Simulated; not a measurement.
Species: Th XIV. Configuration: [Xe] 4f13 5d10 (not the ground configuration). Calculated with a radial shooting solver on a logarithmic mesh with Libxc functionals: non-relativistic Kohn-Sham, PBE, spin-polarised, spherical densities, point nucleus; open shells are filled with parallel spins first (spin-orbit coupling, left out, can overturn this in heavy ions); relativity is left out, which matters for an element this heavy.

Radial electron density D(r) = 4 pi r^2 rho(r):

```
   r/bohr * D(r) (the largest magnitude, 166, reaches the edge; | marks zero)
0.0005558 |*
0.0006368 |*
0.0007295 |*
0.0008358 |*
0.0009576 | *
 0.001088 | *
 0.001247 |  *
 0.001429 |  *
 0.001637 |   *
 0.001875 |    *
 0.002148 |      *
 0.002461 |        *
  0.00282 |         *
  0.00323 |            *
 0.003672 |              *
 0.004207 |                 *
 0.004819 |                    *
 0.005521 |                        *
 0.006326 |                           *
 0.007247 |                              *
 0.008303 |                                 *
 0.009513 |                                    *
   0.0109 |                                     *
  0.01239 |                                      *
  0.01419 |                                     *
  0.01626 |                                    *
  0.01863 |                                   *
  0.02134 |                                   *
  0.02445 |                                   *
  0.02801 |                                      *
  0.03209 |                                          *
  0.03677 |                                              *
  0.04179 |                                                   *
  0.04788 |                                                      *
  0.05485 |                                                      *
  0.06284 |                                                    *
    0.072 |                                                *
  0.08249 |                                              *
   0.0945 |                                               *
   0.1083 |                                                 *
    0.124 |                                                    *
    0.141 |                                                   *
   0.1615 |                                              *
   0.1851 |                                       *
    0.212 |                                 *
   0.2429 |                                 *
   0.2783 |                                    *
   0.3188 |                                     *
   0.3653 |                                  *
   0.4185 |                          *
   0.4756 |                  *
   0.5449 |            *
   0.6243 |           *
   0.7153 |           *
   0.8195 |          *
   0.9388 |       *
    1.076 |    *
    1.232 |  *
    1.412 |*
    1.605 *
    1.838 *
    2.106 *
    2.413 *
    2.765 *
```

D(r) has 4 maxima, at r = 0.0126, 0.0519, 0.129, 0.311 bohr, and minima at 0.0215, 0.0865, 0.230 bohr, inside which lie 1.92, 11.49, 30.81 electrons.

Run time: the run behind this took 0.16 s (wall time) on one thread (processor not recorded).
